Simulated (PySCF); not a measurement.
From one molecule to another.

First species: C5H10O4.
Structure used (GFN2-xTB), in Å, numbered top down from 1:
```xyz
19
C5H10O4 angstrom
C     -1.7413   -0.8098    1.7002
O     -1.9684    0.0957    0.6446
C     -0.8833    0.2868   -0.2136
C     -1.3331    1.2277   -1.3213
O      0.2089    0.8624    0.4933
C      1.3914    0.1238    0.5562
C      2.1374    0.0294   -0.7673
O      1.7309    0.3714   -1.8412
O      3.3444   -0.5208   -0.5869
H     -2.6891   -0.9063    2.2252
H     -0.9798   -0.4338    2.3905
H     -1.4327   -1.7919    1.3181
H     -0.5625   -0.6859   -0.6355
H     -1.5887    2.1852   -0.8790
H     -2.2056    0.8126   -1.8152
H     -0.5230    1.3539   -2.0321
H      2.0362    0.6371    1.2753
H      1.2299   -0.9060    0.9139
H      3.8184   -0.5824   -1.4325
```

Second species: C7H14O2S.
Atom-mapped SMILES: `[CH3:1][CH2:2][C@@H:3]1[CH2:4][CH2:5][CH2:6][S:7](=[O:8])(=[O:9])[CH2:10]1` (hydrogens: H11, H12, H13 on C1; H14, H15 on C2; H16 on C3; H17, H18 on C4; H19, H20 on C5; H21, H22 on C6; H23, H24 on C10)

Levels: PBE0/pcSseg-1 for HOMO energy, LUMO energy and HOMO–LUMO gap. Geometries: GFN2-xTB. All species are isolated and taken at one optimised geometry, non-relativistic unless stated. Electronic properties by PySCF.

```csv
property,column X,column Y
HOMO energy,-7.64 eV,-7.90 eV
LUMO energy,0.03 eV,0.93 eV
HOMO–LUMO gap,7.67 eV,8.83 eV
```

Problem. Which column belongs to which species?

Solution. Column X is the first species and column Y the second. The first has 19 atoms and 72 electrons, the second 24 and 88.

Problem. How does each property change from the first species to the second?

Solution. HOMO energy -0.26 eV; LUMO energy +0.90 eV; HOMO–LUMO gap +1.16 eV.

One conformer stands for the species.

Timing: of two timed runs behind this (PBE0/pcSseg-1 NMR shielding; inputs of 19 to 24 atoms), the shorter needed 65 s of wall time and the longer 75 s, on one thread of Arm Neoverse N1 or Arm Neoverse V1. The hosts were shared, so the times are rough.
